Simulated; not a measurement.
Reactions of CH8AlNSi (`N[SiH2][CH2][AlH2]`).

Calculated with an electronic-structure code (gas phase, PBE0-D4/def2-TZVP geometries, no zero-point term in ΔE). CCSD(T)/CBS adds triple-zeta CCSD(T) − MP2 to the extrapolated MP2 energy (def2 sets, frozen cores). This one scheme is used for every species. Functionals use def2-TZVPP. For Se outer-core shells are correlated without core-valence functions, which leaves a few kJ/mol of doubt a bond. Scalar relativity is left out up to krypton. One conformer a species, not always the lowest. Close contacts that the SMILES don't draw, and that count in the energies: Se···Al 2.70 Å in `[AlH2][CH2][SiH2][SeH]`.

```json
{"reaction": "`N[SiH2][CH2][AlH2]` + H–F → `F[CH2][AlH2]` + `N[SiH3]`", "PBE0-D4 (kJ/mol)": "137", "CCSD/CBS(def2) (kJ/mol)": "140"}
{"reaction": "`N[SiH2][CH2][AlH2]` + `CCl` → `[AlH2][CH2][SiH2]CCl` + NH₃", "PBE0-D4 (kJ/mol)": "49", "CCSD/CBS(def2) (kJ/mol)": "54"}
{"reaction": "`N[SiH2][CH2][AlH2]` + `N[Si](O)(F)F` → `N[SiH2]O[Si](N)(F)F` + `[CH3][AlH2]`", "PBE0-D4 (kJ/mol)": "-107", "CCSD/CBS(def2) (kJ/mol)": "-116"}
{"reaction": "`N[SiH2][CH2][AlH2]` + CH₄ → `C[SiH2][CH2][AlH2]` + NH₃", "PBE0-D4 (kJ/mol)": "50", "CCSD/CBS(def2) (kJ/mol)": "55"}
{"reaction": "`N[SiH2][CH2][AlH2]` + H₂S → `N[SiH2]CS` + `[AlH3]`", "PBE0-D4 (kJ/mol)": "69", "CCSD/CBS(def2) (kJ/mol)": "72"}
{"reaction": "`N[SiH2][CH2][AlH2]` + `[SiH3][SiH3]` → `[AlH2][SiH2][SiH3]` + `C[SiH2]N`", "PBE0-D4 (kJ/mol)": "-8", "CCSD/CBS(def2) (kJ/mol)": "2"}
{"reaction": "`N[SiH2][CH2][AlH2]` + H₂Se → `[AlH2][CH2][SiH2][SeH]` + NH₃", "PBE0-D4 (kJ/mol)": "-65", "CCSD/CBS(def2) (kJ/mol)": "-51"}
```

Give the CCSD(T)/CBS values in the same order. (Best estimate.)

The program gave: 143, 51, -113, 54, 71, 1, -56 kJ/mol.

Largest T1 diagnostic: 0.013, for `[AlH2][SiH2][SiH3]`.

Wall times of runs on species here (2 to 13 atoms): PBE0-D4/def2-TZVPP single point (20 runs), 0.15 to 12 s each on 2 to 4 threads, plus one NVIDIA H100 GPU for one of the runs; PBE0-D4/def2-TZVP vibrational analysis (18 runs), 1.2 s to 8.9 min each on 2 to 4 threads. They ran on various AMD EPYC, Arm Neoverse and Intel Xeon processors (where recorded). Some hosts and some GPUs were shared, so the times are rough. The program was a development build.
